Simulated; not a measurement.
Task: The astatine ion At10+ is in [Xe] 4f14 5d(3/2: 4, 5/2: 3). Calculated with a radial shooting solver on a logarithmic mesh with Libxc functionals: Dirac Kohn-Sham, PBE, spin-unpolarised, spherical densities, finite nucleus; Fermi nuclear charge, rms radius of each element as measured or else 0.836 A^(1/3) + 0.57 fm. Sub-shells are occupied by j as written (lower j first in brackets). One electron is removed from 5p3/2, 5d3/2, 5p1/2, 5d5/2 in turn, with full relaxation. Which removal costs least, and what does each cost?

Result: 5d5/2 192.47 eV; 5d3/2 197.45 eV; 5p3/2 269.67 eV; 5p1/2 302.12 eV. The 5d5/2 electron leaves first.

Timing: 5 timed runs behind this took 0.21 to 0.22 s of wall time each (median 0.21 s), on one thread (processor not recorded).
